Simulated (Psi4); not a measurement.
Cl2Sr (SMILES [Cl][Sr][Cl]), singlet, geometry from GFN2-xTB (such geometries of metal compounds can be far from the true shape) (all electrons, no relativity).

Here is a job for Psi4.
```
memory 2 GB

molecule mol {
0 1
Sr    0.291224   -0.610948    0.120886
Cl    1.080314    1.073658   -1.546550
Cl   -1.731286    0.291991    1.276334
}

set {
  basis sto-3g
  reference rks
  scf_type pk
}

energy('b3lyp')
print_variables()
```

**Question.** What does this run give for the nuclear repulsion energy, number of basis functions, dipole moment, total energy?

**Answer.** 
nuclear repulsion energy: 311.3447 Eh
number of basis functions: 40
dipole moment: 9.26 D
total energy: -4011.1050 Eh
